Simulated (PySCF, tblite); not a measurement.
Isomers of C7H8. Method: GFN2-xTB as coded in tblite; computed harmonic values from a numerical Hessian at the method's own geometry, unscaled. The method is semi-empirical: single wavenumbers can be off by several per cent or more. One conformer each.

Electronic energies: PBE0/pcSseg-1 single points on the GFN2-xTB geometries (PySCF, gas phase).

```csv
SMILES,"electronic energy, lowest = 0 (kJ/mol)"
C#C[C@H]1CC12CC2,236.0
C1=CC=CCC=C1,0.0
C#C[C@@H]1C[C@@H]1C=C,200.9
```

How do GFN2-xTB zero-point energies change the relative energies?

```tsv
SMILES	ZPE (kJ/mol)	of it from modes above 1550 cm⁻¹	electronic (kJ/mol)	with ZPE, lowest = 0 (kJ/mol)	lowest mode (cm⁻¹)	rings
C1=CC=CCC=C1	326.5	174.4	0.0	0.0	209	1
C#C[C@@H]1C[C@@H]1C=C	318.0	173.1	200.9	192.4	78	1
C#C[C@H]1CC12CC2	320.9	172.2	236.0	230.4	104	2
```

The zero-point energies span 8.5 kJ/mol, from `C#C[C@@H]1C[C@@H]1C=C` to `C1=CC=CCC=C1`. The order is unchanged.

And how do the electronic energies of GFN2-xTB itself compare?

`C1=CC=CCC=C1` 0.0; `C#C[C@@H]1C[C@@H]1C=C` 155.7; `C#C[C@H]1CC12CC2` 157.3 kJ/mol, lowest = 0. Against the energies above, taken from the same isomer `C1=CC=CCC=C1`, the largest difference is 78.7 kJ/mol.

What do entropy and thermal enthalpy add at 298.15 K and 1 bar (rigid rotor, harmonic oscillator, one conformer each)?

| SMILES | point group | symmetry number | S (J/(mol K)) | H − H(0) (kJ/mol) | ZPE + H − H(0) − TS (kJ/mol) |
| --- | --- | --- | --- | --- | --- |
| C1=CC=CCC=C1 | Cs | 1 | 318.7 | 18.17 | 249.6 |
| C#C[C@@H]1C[C@@H]1C=C | C1 | 1 | 352.8 | 22.21 | 235.0 |
| C#C[C@H]1CC12CC2 | C1 | 1 | 341.3 | 20.94 | 240.1 |

Wall time of the runs with 15 atoms in the input, where recorded: PBE0/pcSseg-1 NMR shielding in PySCF (3 runs), 18 to 47 s each. They ran on one thread of Arm Neoverse V1 (where recorded). Some hosts were shared with other jobs.
